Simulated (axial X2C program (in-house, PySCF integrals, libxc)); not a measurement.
# Spin–orbit effects down a group: molecules with At (ions), PBE0

Calculated with an in-house relativistic program for diatomic molecules, spin-free (one-electron X2C) or two-component (2c: spin–orbit coupling with atomic mean-field Coulomb and Gaunt terms, which also bring small scalar terms), in Dyall basis sets with cores contracted in-house; open shells are unrestricted.

Basis sets: At dyall-cv3z, Be dyall-cv3z, Ca dyall-cv3z, Mg dyall-cv3z.

```json
{"molecule": "BeAt⁺", "spin-free state": "M_S = 0, Λ = 0", "Re (Å)": "2.153", "ωe (cm⁻¹)": "691.1", "De (eV)": "3.37", "2c state": "Ω = 0", "Re 2c (Å)": "2.200", "ωe 2c (cm⁻¹)": "598.7", "De 2c (eV)": "2.77"}
{"molecule": "MgAt⁺", "spin-free state": "M_S = 0, Λ = 0", "Re (Å)": "2.539", "ωe (cm⁻¹)": "348.2", "De (eV)": "2.23", "2c state": "Ω = 0", "Re 2c (Å)": "2.605", "ωe 2c (cm⁻¹)": "297.7", "De 2c (eV)": "1.72"}
{"molecule": "CaAt⁺", "spin-free state": "M_S = 0, Λ = 0", "Re (Å)": "2.765", "ωe (cm⁻¹)": "272.5", "De (eV)": "3.06", "2c state": "Ω = 0", "Re 2c (Å)": "2.791", "ωe 2c (cm⁻¹)": "256.7", "De 2c (eV)": "2.36"}
```

(1) Work out the shifts from the spin-free to the two-component result.

Fragments in 2c: At + Be+, At + Mg+, At + Ca+. Each entry is the lowest single determinant of a limited PBE0 search at one distance. De goes to single-determinant-based atoms at the same level (for ions the charge split of lowest energy) and is withheld (n/a) where an atom does not fit its ground term or J level. Main or longest-lived isotopes. The functionals have no current term, which raises determinants with orbital currents.

Results:

(1) 

| molecule | 2c state | ΔRe (Å) | Δωe (cm⁻¹) | ΔDe (eV) |
| --- | --- | --- | --- | --- |
| BeAt⁺ | Ω = 0 | 0.047 | -92.4 | -0.60 |
| MgAt⁺ | Ω = 0 | 0.066 | -50.5 | -0.51 |
| CaAt⁺ | Ω = 0 | 0.026 | -15.8 | -0.70 |

Shifts of one unit in the last digit are rounding.

Cost: 6 timed runs behind this (inputs of 2 atoms) needed 6.1 to 15 s of wall time each (median 9.3 s), on one thread of Arm Neoverse V1 or Arm Neoverse V2. The hosts were shared, so the times are rough.
